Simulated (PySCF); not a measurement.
## Electron correlation in At⁺ (astatine, charge +1)

[Xe] 4f14 5d10 6s2 6p3 6d1, high-spin 5D determinant (an excited configuration). Calculation: PySCF 2.14, in x2c-TZVPPall with one added diffuse shell each of s, p, d, f type (12s8p7d4f, 99 functions); the spin-free X2C one-electron Hamiltonian (Gaussian nucleus). Frozen: [Kr] 4d10 4f14; 24 electrons correlated.

| level | correlation energy (mhartree) |
| --- | --- |
| CCSD | -520.86 |
| (T) | -8.31 |
| CCSD(T) | -529.17 |

Diagnostics: T1 = 0.0039, D1 = 0.0141, largest double amplitude 0.026.

Question: Is a single reference adequate?

Answer: Yes, within this model without spin-orbit coupling: T1 lies below 0.03 and no double amplitude reaches 0.07.

This basis was not built for core-valence correlation, so the inner-shell part is incomplete.

Spin-orbit coupling is strong in this species, so the high-spin LS determinant is a model state.
